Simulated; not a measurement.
Reactions of `[NH2][GeH]1[O][SiH2]1`.

Computed with an electronic-structure code on PBE0-D4/def2-TZVP structures; ΔE is electronic, products minus reactants. CCSD(T)/CBS is the MP2 limit (def2-TZVPP, def2-QZVPP) plus CCSD(T) − MP2 in def2-TZVPP, frozen cores. This one scheme is used for every species, atoms too. DFT in def2-TZVPP. No spin–orbit coupling; open shells (•) take unrestricted orbitals. Spin–orbit coupling would lower the free atoms: a little for O, Si; clearly for Ge. For Ge outer-core shells are correlated without core-valence functions, so the limit isn't a true one: a few kJ/mol of doubt a bond, and 10 to 20 or more in all where bonds break to atoms. Scalar relativity is left out up to krypton. Each species was taken in one conformer, which may not be the lowest.

| reaction | PBE0-D4 (kJ/mol) | HF/CBS(def2) (kJ/mol) | ωB97X-V (kJ/mol) | CCSD(T)/CBS(def2) (kJ/mol) |
| --- | --- | --- | --- | --- |
| `[NH2][GeH]1[O][SiH2]1` + H–F → `[F][GeH]1[O][SiH2]1` + NH₃ | -48 | -64 | -55 | -44 |
| `[NH2][GeH]1[O][SiH2]1` + CH₄ → `[CH3][GeH]1[O][SiH2]1` + NH₃ | 22 | 32 | 26 | 22 |
| `[NH2][GeH]1[O][SiH2]1` + `CF` → `F[CH2][GeH]1[O][SiH2]1` + NH₃ | 35 | 54 | 39 | 39 |
| `[NH2][GeH]1[O][SiH2]1` → Ge• + 5 H• + N• + O• + Si• | 2830 | 1911 | 2889 | 2882 |
| `[NH2][GeH]1[O][SiH2]1` + H₂O → `[OH][GeH]1[O][SiH2]1` + NH₃ | -22 | -27 | -25 | -20 |
| `[NH2][GeH]1[O][SiH2]1` + H₂ → `[O]1[SiH2][GeH2]1` + NH₃ | -10 | -21 | -7 | -6 |

Largest T1 diagnostic: 0.014, for `[OH][GeH]1[O][SiH2]1`.

Wall times of runs on species here (2 to 10 atoms): PBE0-D4/def2-TZVPP single point (12 runs), 0.05 to 4.2 s each; wB97X-V/def2-TZVPP single point (12 runs), 0.15 to 12 s each; PBE0-D4/def2-TZVP relaxation (12 runs), 0.15 to 41 s each; CCSD(T)/def2-TZVPP single point (12 runs), 0.1 s to 2.9 min each. They ran on 2 to 4 threads of various AMD EPYC, Arm Neoverse and Intel Xeon processors (where recorded). Some hosts were shared, so the times are rough. The program was a development build.
